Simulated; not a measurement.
CH$_{5}$NOSSi (`N[SiH](O)C=S`). The species carries charge 0 and has multiplicity 1.

```xyz
10

N     1.536    0.217   -0.009
Si   -0.027   -0.429   -0.213
O    -0.595   -0.173   -1.734
C    -1.372    0.349    0.851
S    -1.076    0.889    2.340
H     1.682    1.214   -0.014
H     2.162   -0.231    0.641
H     0.082   -1.870    0.137
H     0.000   -0.383   -2.456
H    -2.391    0.418    0.457
```

List the harmonic frequencies (cm⁻¹, unscaled) at PBE0-D4/def2-TZVP. (Estimate.)

Computed: 25i, 133, 175, 248, 272, 313, 380, 453, 639, 696, 764, 813, 828, 895, 921, 960, 1103, 1257, 1583, 2213, 3074, 3600, 3692, 3916.

Wall times of runs on this molecule (10 atoms): PBE0-D4/def2-TZVP relaxation, 34 s; PBE0-D4/def2-TZVP vibrational analysis, 2.3 min. They ran on 4 threads of Arm Neoverse V1. The hosts were shared, and the program was a development build.
